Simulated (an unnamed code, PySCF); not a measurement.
Reaction R1 + R2 → P1, each structure at its B3LYP-D3(BJ)/def2-TZVP stationary point, reached from a drawn start (curvature not checked).
R1, H2O (SMILES O) (charge 0, multiplicity 1):
```tsv
atom	x (Å)	y (Å)	z (Å)
O	0.0000	0.0000	0.3896
H	0.0000	0.7650	-0.1949
H	0.0000	-0.7650	-0.1949
```
P1, BGeH7O2 (SMILES B[O][GeH3].O) (charge 0, multiplicity 1, Z-matrix in Å and degrees):
```
O
B 1 1.3451
H 2 1.1966 1 117.71
H 2 1.2003 3 121.49 1 -179.86
Ge 1 1.8264 2 127.31 3 -179.97
H 5 1.5285 1 105.87 2 -120.22
H 5 1.5302 6 113.22 1 115.23
H 5 1.5369 6 112.82 7 129.03
H 1 1.9747 2 133.50 3 4.78
O 9 0.9691 1 146.64 2 177.12
H 10 0.9619 9 105.66 1 123.01
```
R2: BGeH5O (SMILES B[O][GeH3]), charge 0, multiplicity 1.

P less R. No zero-point or thermal terms; no spin–orbit coupling. One arrangement of each flexible species, with no search for the lowest. No counterpoise correction.

Frozen-core correlation throughout. In cc and def2 sets filled d and f shells under p-block atoms count as core. CBS(a, b) extrapolates the correlation energy as X⁻³ and adds the Hartree–Fock energy of set b.

The values were computed with the unnamed code; PySCF for the D3/D4 terms. No computed number here is a measurement.

PBE/def2-TZVPPD gives -4.46 kcal/mol for the reaction energy.

Question: Predict the shift from PBE, with its sign, for: PBE-D3(BJ)/def2-TZVPPD, r2SCAN/def2-TZVPPD, PBE0/def2-TZVPPD, wB97M-V/def2-TZVPPD, B2PLYP/def2-TZVPPD, MP2/CBS(aug-cc-pVTZ, aug-cc-pVQZ), MP2/CBS(aug-cc-pVTZ, aug-cc-pVQZ) + ΔCCSD(T)/aug-cc-pVTZ.

Answer: PBE-D3(BJ)/def2-TZVPPD -1.06; r2SCAN/def2-TZVPPD -0.62; PBE0/def2-TZVPPD 0.10; wB97M-V/def2-TZVPPD -0.87; B2PLYP/def2-TZVPPD -0.06; MP2/CBS(aug-cc-pVTZ, aug-cc-pVQZ) -0.88; MP2/CBS(aug-cc-pVTZ, aug-cc-pVQZ) + ΔCCSD(T)/aug-cc-pVTZ -0.92 kcal/mol. 1 of 7 lie above PBE; the widest gap is to PBE-D3(BJ)/def2-TZVPPD.
